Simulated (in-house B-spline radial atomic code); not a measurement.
Atomic self-consistent-field run: Es3+ (with a hole in an inner shell). Method: Dirac-Kohn-Sham PBE, spherical fractional occupations, Fermi nucleus of rms radius 5.85048 fm. Calculated with a B-spline radial code for spherical atoms.

In the input, a minus or plus after the letter marks the j = l - 1/2 or j = l + 1/2 subshell.

Command:
```bash
python run_scf.py task.json out
```
Settings (nuclear radius in fm, mass in u):
```
Z                99
configuration    1s2 2s2 2p6 3s2 3p6 3d10 4s2 4p6 4d10 4f14 5s2 5p6 5d10 5f11 6s2 6p-1 6p+4
hamiltonian      dirac
method           pbe,pbe
spin_polarised   False
nucleus          fermi
rms_radius       5.85048
atomic_mass      252.08298
speed_of_light   137.035999084
```

Output (hartree, bohr):
```
 radial grid: 77 intervals, B-splines of order 8, outer radius 51.8919 bohr

 iter        energy (Eh)    residual
    1      -33938.706012    2.17e+00
    2      -33950.896803    8.47e-01
    3      -33965.990651    1.82e-01
    4      -33966.723991    5.20e-02
    5      -33966.799333    3.58e-02
    6      -33966.817126    4.64e-03
    7      -33966.817043    3.11e-03
    8      -33966.817439    6.37e-04
    9      -33966.817454    5.37e-06
   10      -33966.817454    2.50e-07

 total energy                    -33966.81745
 kinetic                           43407.6425
 electron-nucleus                 -89266.2100
 Hartree                           12440.9143
 exchange-correlation               -549.1642

 first-order corrections (not in the total)
   Gaunt                            55.1642
   retardation                      -5.7623
   frequency dependence             -1.4220
   self-energy                      47.0760
   Uehling                         -13.2416
   Wichmann-Kroll                    0.7612
   recoil                            0.0402

 orbital      occ     eigenvalue          <r>       <r^2>       <1/r>       r_max    small
 1s1/2      2.000     -5094.0513    0.0122043  0.00021158     140.547    0.007066  1.51e-01
 2s1/2      2.000      -979.7743    0.0503168  0.00307552     36.1841     0.04325  3.62e-02
 2p1/2      2.000      -948.6559    0.0402463  0.00207694     36.2384     0.03013  3.65e-02
 2p3/2      4.000      -744.7306    0.0514797  0.00323323      24.824     0.04002  2.98e-02
 3s1/2      2.000      -253.7235     0.131496   0.0199638     13.0435      0.1226  1.26e-02
 3p1/2      2.000      -239.1769     0.122874    0.017761     12.9721      0.1129  1.26e-02
 3p3/2      4.000      -191.2931     0.142967   0.0237925     9.94064      0.1323  1.06e-02
 3d3/2      4.000      -168.3147     0.122723     0.01768     9.84491      0.1011  1.05e-02
 3d5/2      6.000      -159.0416     0.128519   0.0192619      9.2838      0.1062  1.00e-02
 4s1/2      2.000       -68.0377     0.283901   0.0911701     5.59751       0.272  4.70e-03
 4p1/2      2.000       -61.2649     0.280853    0.089967     5.49333      0.2671  4.60e-03
 4p3/2      4.000       -48.3272     0.319276     0.11581     4.45563      0.3039  3.84e-03
 4d3/2      4.000       -37.6013     0.313234    0.113019     4.28221      0.2906  3.63e-03
 4d5/2      6.000       -35.2910     0.324296    0.120907     4.08451      0.3008  3.45e-03
 4f5/2      6.000       -21.1576     0.307577    0.110044     3.84331      0.2516  3.11e-03
 4f7/2      8.000       -20.5201     0.312879    0.113716     3.76912       0.256  3.04e-03
 5s1/2      2.000       -16.3314     0.578831    0.374822     2.53508      0.5545  1.62e-03
 5p1/2      2.000       -13.5471     0.596573    0.399939     2.42463      0.5661  1.51e-03
 5p3/2      4.000       -10.2317     0.677663    0.515653     2.02759      0.6398  1.23e-03
 5d3/2      4.000        -6.1487     0.742876    0.626899     1.80793      0.6786  1.01e-03
 5d5/2      6.000        -5.6572     0.770723    0.674827     1.72877      0.7018  9.51e-04
 5f5/2      4.714        -1.2325      1.09275      1.4471       1.217      0.8385  5.06e-04
 5f7/2      6.286        -1.1643      1.12614     1.54174     1.18141      0.8561  4.81e-04
 6s1/2      2.000        -3.1513      1.27078     1.80337     1.05975       1.164  3.94e-04
 6p1/2      1.000        -2.3167      1.40586     2.21884    0.945361       1.259  3.19e-04
 6p3/2      4.000        -1.7825       1.6499     3.05469    0.780498       1.465  2.30e-04
```

Run time, properties included: 1.4 s on 1 thread of Arm Neoverse V2, with other jobs on the host.

For the Dirac Hamiltonian the kinetic term is c α·p + (β - 1)c².
